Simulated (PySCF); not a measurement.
**Vertical excitation energies**

Compound: Cu(CO)(SeMe), C₂H₃CuOSe (singlet state).
Structure used (PBE0-D3(BJ)/def2-SVP), in Å, numbered top down from 1:
```xyz
8
C2H3CuOSe angstrom
Cu     0.4820   -1.0158    0.9762
C      0.3966   -1.1557    2.7983
O      0.3372   -1.2203    3.9261
Se     0.6210   -0.9017   -1.2639
C     -0.2967    0.8107   -1.5694
H     -1.3100    0.8042   -1.1480
H     -0.3681    0.9472   -2.6568
H      0.2763    1.6458   -1.1463
```

Theory: TDDFT wB97X-D/def2-SVPD, vertical, gas phase, core orbitals frozen in the response (PySCF 2.14.0, density-fitted response routines). The wB97X-D/def2-SVPD calculation is non-relativistic and has no spin–orbit coupling, an omission that weighs most on selenium.

Question: What does the calculation give for the low-lying excited states?

Answer: 

| state | E (eV) | E (hartree) | f | main configurations (H = HOMO, L = LUMO) |
| --- | --- | --- | --- | --- |
| S1 | 2.77 | 0.1019 | 0.0000 | H→L (96%) |
| S2 | 3.31 | 0.1215 | 0.114 | H→L+1 (95%) |
| S3 | 3.81 | 0.1401 | 0.021 | H-1→L (87%) |
| S4 | 3.87 | 0.1422 | 0.013 | H-1→L+1 (89%) |
| S5 | 4.83 | 0.1774 | 0.056 | H→L+2 (70%), H→L+3 (10%) |
| S6 | 4.93 | 0.1812 | 0.016 | H→L+3 (58%), H-6→L (10%), H→L+2 (9%) |
| S7 | 4.94 | 0.1815 | 0.0024 | H-5→L (57%), H-4→L+1 (23%), H-3→L (13%) |
| S8 | 4.94 | 0.1816 | 0.0013 | H-4→L (66%), H-5→L+1 (26%) |
| S9 | 4.99 | 0.1832 | 0.028 | H-3→L (36%), H-2→L (30%), H-5→L (14%) |
| S10 | 5.00 | 0.1837 | 0.0084 | H-2→L+1 (50%), H-7→L+1 (24%), H-3→L+1 (13%) |
| S11 | 5.15 | 0.1892 | 0.0077 | H-5→L+1 (56%), H-4→L (24%), H-3→L+1 (11%) |
| S12 | 5.15 | 0.1894 | 0.0021 | H-4→L+1 (71%), H-5→L (27%) |
| S13 | 5.25 | 0.1928 | 0.0013 | H-3→L+1 (51%), H-7→L+1 (18%), H-5→L+1 (16%) |
| S14 | 5.30 | 0.1946 | 0.025 | H-6→L+1 (30%), H-7→L (27%), H-3→L (25%) |

Triplets, Tamm–Dancoff:

| state | E (eV) | λ (nm) | main configurations (H = HOMO, L = LUMO) |
| --- | --- | --- | --- |
| T1 | 2.73 | 454.7 | H→L (94%) |
| T2 | 2.74 | 451.8 | H→L+1 (95%) |
| T3 | 3.60 | 344.5 | H-1→L (86%) |
| T4 | 3.70 | 335.0 | H-1→L+1 (85%), H-3→L+1 (8%) |

The lowest singlet comes at 447 nm (267 kJ/mol) in the visible; it is dark (f under 0.0005); its leading configuration is HOMO→LUMO (96%). The most intense listed level is S2 at 3.31 eV (375 nm, f = 0.114), 0.53 eV above S1. S6/S7/S8 and S11/S12 lie within about 0.01 eV of each other in each set. For S1 the Löwdin share of copper is 8% in HOMO and 22% in LUMO; for S2 the Löwdin share of copper is 8% in HOMO and 19% in LUMO+1. The listed states span 2.52 eV, and the widest gap between neighbours is 0.96 eV (S4 to S5). Orbital energies (eV): HOMO-3 -11.26, HOMO-2 -10.58, HOMO-1 -8.59, HOMO -7.44, LUMO -0.84, LUMO+1 -0.73, LUMO+2 1.40. The oscillator strengths of these states sum to 0.297; summed over the whole spectrum of an exact calculation they would give the number of electrons, 86 (Thomas–Reiche–Kuhn). S1 lies in the visible range (380 to 750 nm), at 447 nm, dark in the vertical dipole picture (f under 0.0005); light of that wavelength is blue, and its complementary colour is yellow; a Tamm–Dancoff triplet lies at 455 nm, without intensity as long as spin–orbit coupling is left out. Orbitals of the list HOMO-3 to LUMO+2 that lie within 0.01 eV of each other are written together with a slash and their weights summed (≥ marks a lower bound); for degenerate orbitals outside that list single weights are arbitrary. Only the lowest 15 singlets were computed, as vertical energies without vibronic structure. The highest level found (5.38 eV, f 0.0001 so far) is left out, since the window may have cut off a degenerate partner.

The TDDFT wB97X-D/def2-SVPD run behind this (8 atoms in its input) needed 42 s of wall time on one thread of Arm Neoverse V1, with a peak memory of 0.81 GiB. The host was shared with other jobs.
